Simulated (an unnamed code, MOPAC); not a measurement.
In7P7H20 nanodot, neutral singlet in the gas phase. In the def2 sets core potentials replace the inner electrons of In.

Z-matrix (Å, degrees):
```
P
H 1 1.4342
In 1 2.5530 2 104.56
H 3 1.7369 1 119.44 2 51.03
P 3 2.5537 4 119.47 1 -128.88
H 5 1.4342 3 104.58 4 -50.87
In 5 2.5530 6 104.56 3 123.77
H 7 1.7369 5 119.40 6 50.84
P 7 2.5537 8 119.51 5 -128.88
H 9 1.4342 7 104.59 8 -51.07
In 9 2.5532 10 104.51 7 123.71
H 11 1.7368 9 119.38 10 50.99
In 5 2.6933 6 108.42 7 117.70
H 13 1.7427 5 103.76 6 67.06
H 13 1.7430 14 127.58 5 119.49
P 13 2.6084 14 110.74 15 140.23
H 16 1.4367 13 99.80 14 -73.11
In 16 2.6082 17 99.82 13 -120.11
H 18 1.7428 16 110.69 17 -73.48
H 18 1.7429 19 127.59 1 119.54
In 16 2.6083 17 99.82 13 120.18
H 21 1.7426 16 110.88 17 -72.67
H 21 1.7432 22 127.59 9 119.43
P 7 2.7012 8 102.55 5 116.19
H 24 1.4332 7 109.31 8 54.25
H 24 1.4332 25 96.63 7 113.92
In 24 2.5935 25 105.25 26 108.12
H 27 1.7317 24 120.22 25 -52.32
P 27 2.5933 28 120.26 24 -120.05
H 29 1.4332 27 105.24 28 -52.40
H 29 1.4332 30 96.64 27 -108.16
P 27 2.5936 28 120.24 24 119.99
H 32 1.4332 27 105.27 28 -52.16
H 32 1.4332 33 96.63 27 -108.12
```
Charge 0, multiplicity 1.

All levels are single points at this geometry (PBE-D3(BJ)/def2-SVP); Pople sets use spherical d functions. Orbital energies aren't observables, and empty levels follow the basis.

```
level                           HOMO (eV)  LUMO (eV)  gap (eV)  dipole (D)  vertical IE, Delta-SCF (eV)
------------------------------  ---------  ---------  --------  ----------  ---------------------------
PBE-D3(BJ)/def2-SVP in unnamed      -5.63      -2.16      3.47       10.99                         7.42
PBE0-D3(BJ)/def2-SVP in unnamed     -6.62      -1.44      5.18       11.55                         7.85
AM1 in MOPAC                       -11.17      -7.36      3.81       33.04                            –
PM3 in MOPAC                        -9.90      -3.94      5.96       20.39                            –
PM6 in MOPAC                        -9.09       0.52      9.61       13.29                            –
PM7 in MOPAC                        -9.91      -1.36      8.55       20.59                            –
```

The unnamed code is a first-principles code.
